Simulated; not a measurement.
Results of a calculation; reference values are marked as such.
Coulomb parameter of the 5f shell of neutral curium in the model configuration [Rn] 5f5 6d1 7s2 7p2, as a second difference U = [E(n + 0.5) + E(n - 0.5) - 2 E(n)] / (0.5)^2 with all orbitals relaxed. "Bare": the charge of the atom changes with n. "Screened": the 7p shell takes up the change at fixed total charge, which measures U(5f,5f) + U(7p,7p) - 2 U(5f,7p). Level of theory: Dirac Kohn-Sham, BLYP, spin-unpolarised, spherical densities, point nucleus; open shells are shared between the two j in proportion to 2j + 1 (a radial shooting solver on a logarithmic mesh with Libxc functionals).

| case | configuration | E - E(n) (eV) |
|---|---|---|
| start | [Rn] 5f5 6d1 7s2 7p2 | 0.000 |
| bare +0.5 | [Rn] 5f5.5 6d1 7s2 7p2 | -8.402 |
| bare -0.5 | [Rn] 5f4.5 6d1 7s2 7p2 | 11.431 |
| screened +0.5 | [Rn] 5f5.5 6d1 7s2 7p1.5 | -7.680 |
| screened -0.5 | [Rn] 5f4.5 6d1 7s2 7p2.5 | 9.253 |

U(bare) = 12.115 eV, U(screened by 7p) = 6.291 eV. The step up makes a negative ion, whose loosely bound charge lowers the bare value.

Timing: 5 timed runs behind this needed 0.23 to 0.26 s of wall time each (median 0.25 s), on one thread (processor not recorded).
